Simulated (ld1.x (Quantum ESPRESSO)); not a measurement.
Cm TM: all-electron and pseudo phase curves

curium (Cm), norm-conserving Troullier–Martins (Kleinman–Bylander form), made with ld1.x (Quantum ESPRESSO) 7.5 (LDA (PZ), scalar-relativistic). Core [Xe] 4f14 5d10 6s2, reference 5f7 6p6 6d1 7s1.5 7p0.5. Waves: 7s (bound): rc 4.62 bohr; 6p (bound): rc 1.75 bohr; 6d (bound): rc 2.40 bohr; 5f (bound): rc 0.90 bohr. Local part: all-electron potential smoothed inside 1.65 bohr (lloc = -1). Core correction: none.

Occupied shells without a wave of their own: 7p. They enter only through the test configuration that unscreens the potential.

The phase is arctan(r·u′/u) with u = r·R(r), unwrapped; energies in Ry, scanned from -4 to 5 Ry. A pole is an energy at which the radial function vanishes at the test radius. The pseudo phase is shifted by a multiple of π to meet the all-electron one at the reference energy, and phase errors are pseudo minus all-electron; the curves can meet again beyond the range given. Levels narrower than the energy grid can be missing from the lists of poles.

Question: For each channel, where are the poles, and over which energies does the pseudopotential scatter like the atom?

Answer:

| channel | radius (bohr) | reference energy (Ry) | poles, all-electron | poles, pseudo | unbroken range about the reference energy with phases within 0.05 rad | phase error 1 Ry above the reference energy (rad) |
| --- | --- | --- | --- | --- | --- | --- |
| s | 4.97 | -0.38 | -0.16, 2.03 | -0.25, -0.12, 2.13 | below -0.3 | -2.975 |
| p | 4.97 | -1.98 | 0.47, 2.94 | 0.44, 2.60, 4.40 | below -0.2 | -0.000 |
| d | 4.97 | -0.21 | -0.11, 1.55, 4.33 | -0.11, 1.52, 3.91 | below 2.3 | -0.016 |
| f | 4.97 | -0.57 | 1.18, 3.29 | 1.18, 3.32 | below 2.0 | +0.004 |

Note: ghost state, extra bound levels that the all-electron valence spectrum of the same l lacks: s at -138.8 eV. A true bound ghost makes a file unfit for plane-wave use.

Phases in the f channel:

```tsv
E (Ry)	all-electron	pseudo
-4.00	1.473	1.473
-3.76	1.470	1.470
-3.52	1.467	1.467
-3.28	1.463	1.463
-3.04	1.459	1.459
-2.80	1.455	1.455
-2.56	1.450	1.450
-2.32	1.444	1.444
-2.08	1.438	1.438
-1.84	1.430	1.430
-1.60	1.421	1.421
-1.36	1.410	1.410
-1.12	1.397	1.397
-0.88	1.378	1.378
-0.64	1.348	1.348
-0.40	1.326	1.326
-0.16	1.268	1.268
0.08	1.154	1.154
0.32	0.813	0.814
0.56	-0.610	-0.605
0.80	-1.325	-1.323
1.04	-1.510	-1.509
1.28	-1.608	-1.606
1.52	-1.696	-1.693
1.76	-1.833	-1.824
2.00	-2.327	-2.272
2.24	-4.113	-4.058
2.48	-4.495	-4.483
2.72	-4.605	-4.599
2.96	-4.662	-4.657
3.20	-4.700	-4.696
3.44	-4.733	-4.729
3.68	-4.766	-4.760
3.92	-4.806	-4.797
4.16	-4.866	-4.849
4.40	-4.999	-4.953
4.64	-5.641	-5.322
4.88	-7.363	-7.121
```

The run behind this took 11 s of wall time on one thread (processor not recorded).
